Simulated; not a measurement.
I2Pb, charge +1, quartet, at a GFN2-xTB geometry of the parent state (such geometries of metal compounds can be far from the true shape) (a state made from the parent by changing its charge; the spin is typed, not shown lowest) (core potentials on I, Pb).

The program was given this input:
Input:
```yaml
crystal:
  periodic: [false, false, false]
  atoms:
    - {symbol: Pb, position_ang: [-0.00852880, -0.00721361, 0.96279553]}
    - {symbol: I, position_ang: [1.06067820, -1.86389256, -0.74947342]}
    - {symbol: I, position_ang: [-1.04748270, 1.87505324, -0.74013476]}
basis:
  gaussian:
    orbitals: def2-SV_P_.json
hamiltonian:
  xc: b3lyp
total_charge: 1
magnetization: {spin_polarized: false, initial_magnetization: 3}
```
The basis file holds def2-SV(P) in the JSON format of the Basis Set Exchange.

### Question
What total energy does the program with B3LYP/def2-SV(P) give?

### Answer
-788.2024 Eh

### Question
Give the number of basis functions at the level B3LYP/def2-SV(P).

### Answer
78
